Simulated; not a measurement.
`[BH2][Zn][F]` + `B1N[SiH2]1` → `BN1B[SiH2]1` + `[F][ZnH]` at 500 K and 1 bar (cleavage of the B–Zn bond).

Calculated with an electronic-structure code (gas phase, PBE0-D4/def2-TZVP geometries, no zero-point term in ΔE). CCSD(T)/CBS adds triple-zeta CCSD(T) − MP2 to the extrapolated MP2 energy (def2 sets, frozen cores). Scalar relativity is left out up to krypton.

```json
{"species": "`[BH2][Zn][F]`", "CCSD(T)/CBS energy (Eh)": "-1904.16040", "H − E (kJ/mol)": "85.3", "S (J/(mol·K))": "319.7"}
{"species": "`B1N[SiH2]1`", "CCSD(T)/CBS energy (Eh)": "-370.97252", "H − E (kJ/mol)": "146.7", "S (J/(mol·K))": "308.1"}
{"species": "`BN1B[SiH2]1`", "CCSD(T)/CBS energy (Eh)": "-396.37777", "H − E (kJ/mol)": "185.5", "S (J/(mol·K))": "360.7"}
{"species": "`[F][ZnH]`", "CCSD(T)/CBS energy (Eh)": "-1878.79355", "H − E (kJ/mol)": "41.6", "S (J/(mol·K))": "257.8"}
```

H − E and S are ideal-gas, rigid-rotor, harmonic terms from PBE0-D4/def2-TZVP. 1 Eh = 2625.50 kJ/mol, R = 8.31446 J/(mol·K).

Problem. By hand: ΔE, ΔH, ΔS and ΔG.

Solution. ΔE = (-396.37777) + (-1878.79355) − (-1904.16040) − (-370.97252) = -0.03840 Eh = -100.8 kJ/mol. Δ(H − E) = 185.5 + 41.6 − 85.3 − 146.7 = -4.9, so ΔH = -105.7 kJ/mol. ΔS = 360.7 + 257.8 − 319.7 − 308.1 = -9.3 J/(mol·K). ΔG = -105.7 − 500 × (-9.3)/1000 = -101.0 kJ/mol.

Problem. By hand: the equilibrium constant, and the temperature at which ΔG would vanish if ΔH and ΔS stayed fixed.

Solution. log₁₀ K = −ΔG/(RT ln 10) = 10.6. ΔG = 0 at ΔH/ΔS = 11366 K, far beyond where these terms or the molecules hold.

The number of gas molecules stays the same, so ΔS is small and ΔH decides. A doubt of 5 kJ/mol in ΔE shifts log₁₀ K by 0.5 here. These are equilibria of isolated gas molecules and say nothing of rates. Largest T1 diagnostic: 0.018 (customary marks: 0.02 for closed shells, 0.045 for open ones).

Wall times of runs on species here (3 to 9 atoms): PBE0-D4/def2-TZVP relaxation (4 runs), 4.9 to 39 s each; PBE0-D4/def2-TZVP vibrational analysis (4 runs), 9.5 s to 1.7 min each. They ran on 2 threads of various AMD EPYC and Arm Neoverse processors. The hosts were shared, so the times are rough. The program was a development build.
